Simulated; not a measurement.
Consider the redistribution: `CN[SiH](N)N` + `[F][In]([F])[SH]` → `N[SiH](N)S` + `C[NH][In]([F])[F]`.

Isolated molecules relaxed with PBE0-D4/def2-TZVP; ΔE leaves out vibrations. CCSD(T)/CBS is the MP2 limit (def2-TZVPP, def2-QZVPP) plus CCSD(T) − MP2 in def2-TZVPP, frozen cores. Functionals use def2-TZVPP. B3LYP here is the variant with VWN-RPA as its local correlation; programs differ in this. Elements past krypton have def2 core potentials. For In outer-core shells are correlated without core-valence functions, which leaves a few kJ/mol of doubt a bond. One conformer a species, not always the lowest.

```tsv
level	ΔE (kcal/mol)	difference from CCSD(T)/CBS
PBE-D4	18.1	-0.2
r2SCAN-D4	19.4	1.1
B3LYP-D4	19.9	1.6
ωB97X-V	19.2	0.9
ωB97M-V	20.1	1.8
B2PLYP	19.4	1.1
PBE	17.9	-0.4
r2SCAN	19.3	1.0
B3LYP	19.8	1.5
MP2/def2-TZVPP	18.6	0.3
SCS-MP2/def2-TZVPP	18.7	0.4
CCSD/def2-TZVPP	19.6	1.3
CCSD(T)/def2-TZVPP	19.1	0.8
HF/def2-QZVPP	22.4	4.1
MP2/def2-QZVPP	18.2	-0.1
CCSD/CBS(def2)	18.8	0.5
CCSD(T)/CBS	18.3	0
```

Largest T1 diagnostic among the species: 0.016.

In def2-TZVPP, CCSD(T) changes the Hartree–Fock value by −3.3 kcal/mol (the triples alone add −0.5 kcal/mol) and MP2 changes it by −3.8 kcal/mol. From PBE to PBE0 (25 % exact exchange), in def2-TZVPP and without D4, ΔE moves by +1.4 kcal/mol.

CCSD(T)/CBS has its own doubt, a few kJ/mol and more with outer-core shells, so smaller differences from it don't rank the levels.

Wall times of runs on species here (5 to 14 atoms): PBE-D4/def2-TZVPP single point (4 runs), 1.1 to 4.1 s each; r2SCAN-D4/def2-TZVPP single point (4 runs), 2.2 to 8 s each; MP2/def2-QZVPP single point (4 runs), 4.8 to 32 s each; CCSD(T)/def2-TZVPP single point (4 runs), 31 s to 4.9 min each. They ran on 2 to 4 threads of Arm Neoverse V1 or Arm Neoverse V2. The hosts were shared, and the program was a development build.
